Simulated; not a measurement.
A set of 12 reactions (substitution), with CCSD(T)/CBS values in kJ/mol:

| reaction | ΔE |
| --- | --- |
| `C#CC(O)Cl` + CH₃OH → `COC(O)Cl` + `C#C` | 0.3 |
| `C=C(C)S[SiH3]` + CH₃OH → `C=C(C)OC` + `[SiH3]S` | -4.6 |
| `C=C(C)C(C)=O` + `OC#C[SiH3]` → `COC#C[SiH3]` + `C=C(C)C=O` | 61.3 |
| `C=N[SiH2]NC` + `[OH][Al]([OH])[OH]` → `C[O][Al]([OH])[OH]` + `C=N[SiH2]N` | 23.4 |
| `N=C[CH2][SnH3]` + H–F → `F[CH2][SnH3]` + `C=N` | 108.4 |
| `CO[SiH2]CN` + `OC=[Se]` → `NCOC=[Se]` + `CO[SiH3]` | 11.2 |
| `CCB(S)Cl` + `[NH2][SbH2]` → `CC[NH][SbH2]` + `SBCl` | 67.0 |
| `C[C@H](F)[C@H](F)C(F)F` + `OCF` → `FCOC(F)C(F)F` + `CCF` | 23.3 |
| `FC(Cl)Cl` + HI → `ClC(Cl)I` + H–F | -19.6 |
| `CB(O)/C=C/F` + CH₃OH → `CO/C=C/F` + `CBO` | 97.6 |
| `C#[C][Ge]([F])([F])[O]C` + `CN[SiH2]F` → `C#CN(C)[SiH2]F` + `C[O][GeH]([F])[F]` | 64.6 |
| `CO[SiH2]S[SiH3]` + `[NH2][Ga]([NH2])[OH]` → `C[O][Ga]([NH2])[NH2]` + `O[SiH2]S[SiH3]` | 7.4 |

Program: an electronic-structure code. Geometries: PBE0-D4/def2-TZVP. ΔE: electronic, gas phase. CCSD(T)/CBS adds triple-zeta CCSD(T) − MP2 to the extrapolated MP2 energy (def2 sets, frozen cores). This one scheme is used for every species. Double bonds are as drawn, so ΔE can hold a change between cis and trans. Functionals use def2-TZVPP. B3LYP here is the variant with VWN-RPA as its local correlation; programs differ in this. def2 core potentials past Kr. For Ga, Ge, I, Sb, Se, Sn outer-core shells are correlated without core-valence functions, which leaves a few kJ/mol of doubt a bond. Scalar relativity is left out up to krypton. Each species was taken in one conformer, which may not be the lowest.

(1) Give the mean, mean absolute and largest difference (level minus CCSD(T)/CBS, kJ/mol) for: PBE-D4, r2SCAN-D4, PBE0-D4, ωB97X-V, ωB97M-V, PBE, r2SCAN, PBE0, B3LYP, HF/def2-TZVPP, MP2/def2-TZVPP, SCS-MP2/def2-TZVPP, CCSD/def2-TZVPP, HF/def2-QZVPP. (An estimate is asked.)

The largest T1 diagnostic in the set is 0.017, for `OC=[Se]` (customary mark 0.02).

CCSD(T)/CBS is a level of theory with its own doubt, and the functionals carry their triple-zeta basis error, so these figures describe this set and don't rank the functionals.

Results:

(1) The calculation gave: 
```json
{"level": "PBE-D4", "mean": "-2.8", "mean absolute": "6.9", "largest": "-22.7"}
{"level": "r2SCAN-D4", "mean": "-2.4", "mean absolute": "7.3", "largest": "26.2"}
{"level": "PBE0-D4", "mean": "-1.2", "mean absolute": "5.4", "largest": "18.4"}
{"level": "ωB97X-V", "mean": "-3.6", "mean absolute": "8.2", "largest": "27.7"}
{"level": "ωB97M-V", "mean": "-1.4", "mean absolute": "5.9", "largest": "24.0"}
{"level": "PBE", "mean": "-4.0", "mean absolute": "9.3", "largest": "23.2"}
{"level": "r2SCAN", "mean": "-2.8", "mean absolute": "7.9", "largest": "27.5"}
{"level": "PBE0", "mean": "-2.2", "mean absolute": "7.5", "largest": "24.0"}
{"level": "B3LYP", "mean": "-6.1", "mean absolute": "11.7", "largest": "29.9"}
{"level": "HF/def2-TZVPP", "mean": "-6.7", "mean absolute": "14.3", "largest": "45.4"}
{"level": "MP2/def2-TZVPP", "mean": "1.5", "mean absolute": "2.7", "largest": "12.3"}
{"level": "SCS-MP2/def2-TZVPP", "mean": "-1.3", "mean absolute": "2.9", "largest": "-5.9"}
{"level": "CCSD/def2-TZVPP", "mean": "-1.0", "mean absolute": "4.6", "largest": "18.7"}
{"level": "HF/def2-QZVPP", "mean": "-6.9", "mean absolute": "14.3", "largest": "44.4"}
```

Wall-clock times of runs on species here (2 to 14 atoms): PBE-D4/def2-TZVPP single point (45 runs), 0.2 to 16 s each on 2 to 4 threads, plus one NVIDIA H100 GPU for 3 of the runs; r2SCAN-D4/def2-TZVPP single point (45 runs), 0.5 to 18 s each on 2 to 4 threads, plus one NVIDIA H100 GPU for 3 of the runs; wB97X-V/def2-TZVPP single point (45 runs), 0.4 to 27 s each on 2 to 4 threads, plus one NVIDIA H100 GPU for 3 of the runs; CCSD(T)/def2-QZVPP single point (6 runs), 0.75 s to 5.5 min each on 2 threads; PBE0-D4/def2-TZVP relaxation (45 runs), 0.76 s to 9 min each on 2 to 4 threads, plus one NVIDIA H100 GPU for 3 of the runs; PBE0-D4/def2-TZVP vibrational analysis (33 runs), 1.2 s to 8.5 min each on 2 to 4 threads, plus one NVIDIA H100 GPU for 2 of the runs. They ran on various AMD EPYC, Arm Neoverse and Intel Xeon processors (where recorded). Some hosts and some GPUs were shared, so the times are rough. The program was a development build.
